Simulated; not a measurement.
Values are calculated unless marked as measured or tabulated.
Rn3+, 83 electrons, occupied as [Hg] 6p3. Level of theory: scalar-relativistic Kohn-Sham, LDA (Slater exchange, Perdew-Wang correlation), spin-polarised, spherical densities, finite nucleus; open shells are filled with parallel spins first (spin-orbit coupling, left out, can overturn this in heavy ions); Fermi nuclear charge, rms radius 5.6915 fm (a radial shooting solver on a logarithmic mesh with Libxc functionals).

Normalised radial functions P(r) = r R(r), r in bohr:

r,5d down,6p up
0.002581,0.0002,0.0067
0.003005,0.0003,0.0086
0.00347,0.0004,0.0108
0.00404,0.0007,0.0137
0.004666,0.0010,0.0171
0.005432,0.0015,0.0215
0.006323,0.0022,0.0270
0.007303,0.0032,0.0334
0.008502,0.0047,0.0414
0.009818,0.0068,0.0504
0.01143,0.0100,0.0614
0.01331,0.0147,0.0739
0.01537,0.0209,0.0868
0.01789,0.0301,0.1011
0.02066,0.0421,0.1143
0.02405,0.0593,0.1267
0.028,0.0824,0.1352
0.03234,0.1106,0.1376
0.03765,0.1481,0.1313
0.04348,0.1909,0.1143
0.05062,0.2427,0.0828
0.05892,0.2982,0.0368
0.06805,0.3487,-0.0181
0.07922,0.3909,-0.0818
0.09223,0.4094,-0.1411
0.1065,0.3924,-0.1805
0.124,0.3255,-0.1898
0.1432,0.2095,-0.1579
0.1667,0.0352,-0.0791
0.1941,-0.1733,0.0346
0.2241,-0.3697,0.1499
0.2609,-0.5296,0.2436
0.3013,-0.5926,0.2721
0.3508,-0.5317,0.2167
0.4084,-0.3323,0.0774
0.4717,-0.0387,-0.1014
0.5491,0.3284,-0.2848
0.6341,0.6657,-0.3977
0.7382,0.9434,-0.4062
0.8594,1.0929,-0.2855
0.9925,1.1030,-0.0714
1.155,0.9941,0.2099
1.334,0.8165,0.4714
1.553,0.5995,0.6855
1.808,0.3959,0.7973
2.089,0.2409,0.7972
2.431,0.1266,0.6998
2.808,0.0606,0.5488
3.269,0.0239,0.3721
3.806,0.0079,0.2180
4.395,0.0023,0.1131
5.117,0.0005,0.0475
5.909,0.0001,0.0173
6.879,0.0000,0.0048

5d down: eigenvalue -77.166 eV, 2 radial nodes at r = 0.171, 0.480 bohr, <r> = 1.07 bohr, 90 % of the charge inside 1.57 bohr. 6p up: eigenvalue -35.754 eV, 4 radial nodes at r = 0.0651, 0.186, 0.436, 1.03 bohr, <r> = 2.15 bohr, 90 % of the charge inside 3.07 bohr.

Run time: the run behind this needed 0.28 s of wall time on one thread (processor not recorded).
